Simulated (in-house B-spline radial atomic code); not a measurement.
How numerical settings move a run on Cm+, [Rn] 5f7 7s2. Computed with an all-electron radial atomic-structure program (B-spline basis): Dirac-Kohn-Sham PBE, spherical fractional occupations, Fermi nucleus of rms radius 5.81532 fm.

Command:
```bash
python run_scf.py task.json out
```
Settings of the sound reference run:
```
Z                96
electrons        95
configuration    [Rn] 5f7 7s2
hamiltonian      dirac
method           pbe,pbe
spin_polarised   False
nucleus          fermi
rms_radius       5.815319
mass_number      247
atomic_mass      247.0704
speed_of_light   137.036
knot_spacing     0.22
spline_order     8
gauss_points     12
box_radius       35.29
max_iterations   70
damping          0.5
damped_steps     3
diis_vectors     10
tolerance        1e-08
start            Thomas-Fermi
```

Run time, properties included: 1.1 s on 1 thread of Intel(R) Xeon(R) 6975P-C, with other jobs on the host.

It converges in 10 iterations to -31339.153494 hartree, with 7s1/2 at -10.4944 eV. The other runs change the listed settings, some to values that make no sense; their results aren't properties of the atom or ion. Radii are in bohr (the nuclear one in fm), a minus after a letter asks for a j subshell, and «unchanged» means within 1e-8 hartree. The run stops when the residual is below 10 × tolerance × max(1, Z/10), or a noise floor if that is larger, and the energy moves by less than 1e-8 × √|E| hartree; so very loose and very tight tolerances often act alike.

| changed settings | outcome |
| --- | --- |
| first_knot = 1.04e-05 | converged in 10 iterations, energy +4.28e-06 hartree from the reference, 7s1/2 level -1.3e-05 eV |
| spline_order = 5, max_iterations = 60, tolerance = 0.01 | converged in 10 iterations, energy +1.16e-03 hartree from the reference, 7s1/2 level +3.0e-05 eV |
| first_knot = 0.00104 | converged in 10 iterations, energy +1.59e+00 hartree from the reference, 7s1/2 level +7.8e-04 eV |
| method = hf, spin_polarised = True | stopped with error: spin polarisation is not served with the Dirac Hamiltonian |
| damping = 0.8 | converged in 12 iterations, energy unchanged, 7s1/2 level +6.0e-06 eV |
| first_knot = 0.00312 | converged in 10 iterations, energy +1.12e+01 hartree from the reference, 7s1/2 level +5.2e-03 eV |
| electrons = 98, configuration = [Rn] 5f7 7s2 8s3, max_iterations = 60 | stopped with error: shell 8s holds at most 2 electrons |
| electrons = 96, configuration = [Rn] 5f7 7s2 8s-1, max_iterations = 75 | stopped with error: j subshells need the Dirac Hamiltonian and l > 0 |
| max_iterations = 60, damping = 0.95, start = bare nucleus | converged in 15 iterations, energy unchanged, 7s1/2 level +2.5e-05 eV |
| first_knot = 1.04e-06 | converged in 10 iterations, energy +5.83e-06 hartree from the reference, 7s1/2 level -2.7e-06 eV |
| spline_order = 5, max_iterations = 60, damped_steps = 30, diis_vectors = 2, tolerance = 1e-10 | converged in 25 iterations, energy +1.16e-03 hartree from the reference, 7s1/2 level +5.4e-05 eV |
| first_knot = 0.0312 | converged in 10 iterations, energy +3.19e+02 hartree from the reference, 7s1/2 level +5.5e-02 eV |
| damped_steps = 1 | converged in 11 iterations, energy unchanged, 7s1/2 level +2.2e-05 eV |
| first_knot = 0.0104 | converged in 10 iterations, energy +3.25e+01 hartree from the reference, 7s1/2 level +8.2e-03 eV |

**Question.** What happens with damped_steps = 30?

**Answer.** Converged in 21 iterations, energy unchanged, 7s1/2 level +2.5e-05 eV.

**Question.** What happens with damping = 0.2?

**Answer.** Converged in 12 iterations, energy unchanged, 7s1/2 level +2.2e-05 eV.

**Question.** What happens with knot_spacing = 0.1, first_knot = 0.0312, max_iterations = 2, damping = 0.95?

**Answer.** Not converged after 2 iterations, last residual 2.8e-01, last energy +2.70e+02 hartree from the reference.

**Question.** What happens with damping = 0.95?

**Answer.** Converged in 12 iterations, energy unchanged, 7s1/2 level +1.9e-05 eV.
